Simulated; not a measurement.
All-electron atom: Es XLI in [Xe] 4f3 6s2 (not the ground configuration).

Calculated with a radial shooting solver on a logarithmic mesh with Libxc functionals: Dirac Kohn-Sham, PBE, spin-unpolarised, spherical densities, finite nucleus; open shells are shared between the two j in proportion to 2j + 1; Fermi nuclear charge, rms radius 5.85 fm (estimated from 0.836 A^(1/3) + 0.57 fm).

Energy parts (eV):
total: -895431.28
kinetic: 1154160.00
electron-nucleus: -2260482.61
Hartree: 223731.35
exchange-correlation: -12840.03

Orbitals (lengths in bohr, moments of r in powers of bohr; r(max) is where P^2 peaks):
| orbital | occ. | eigenvalue (eV) | <1/r> | <r> | r(max) |
|---|---|---|---|---|---|
| 1s1/2 | 2 | -140337.6 | 140.5 | 0.01221 | 0.007067 |
| 2s1/2 | 2 | -28412.45 | 36.17 | 0.05034 | 0.04327 |
| 2p1/2 | 2 | -27559.48 | 36.22 | 0.04027 | 0.03014 |
| 2p3/2 | 4 | -22017.24 | 24.81 | 0.05151 | 0.04004 |
| 3s1/2 | 2 | -8654.797 | 13.10 | 0.1310 | 0.1225 |
| 3p1/2 | 2 | -8261.687 | 13.02 | 0.1225 | 0.1128 |
| 3p3/2 | 4 | -6947.584 | 10.00 | 0.1421 | 0.1320 |
| 3d3/2 | 4 | -6333.971 | 9.883 | 0.1220 | 0.1010 |
| 3d5/2 | 6 | -6079.472 | 9.327 | 0.1277 | 0.1060 |
| 4s1/2 | 2 | -3441.066 | 5.897 | 0.2730 | 0.2659 |
| 4p1/2 | 2 | -3260.693 | 5.807 | 0.2687 | 0.2605 |
| 4p3/2 | 4 | -2862.167 | 4.771 | 0.3012 | 0.2935 |
| 4d3/2 | 4 | -2581.919 | 4.632 | 0.2904 | 0.2779 |
| 4d5/2 | 6 | -2506.531 | 4.436 | 0.2993 | 0.2867 |
| 4f5/2 | 1.28571 | -2160.754 | 4.247 | 0.2727 | 0.2327 |
| 4f7/2 | 1.71429 | -2137.808 | 4.175 | 0.2766 | 0.2362 |
| 5s1/2 | 2 | -1731.895 | 3.075 | 0.4981 | 0.5012 |
| 5p1/2 | 2 | -1647.748 | 3.010 | 0.5015 | 0.5040 |
| 5p3/2 | 4 | -1501.256 | 2.601 | 0.5484 | 0.5546 |
| 6s1/2 | 2 | -1041.466 | 1.862 | 0.8053 | 0.8404 |

The highest occupied level is 6s1/2 at -1041.5 eV. The electron density at the nucleus is 1.125e+07 e/bohr^3. The density falls to 0.001 e/bohr^3 at r = 1.55 bohr.

Timing: the run behind this took 0.17 s of wall time on one thread (processor not recorded).
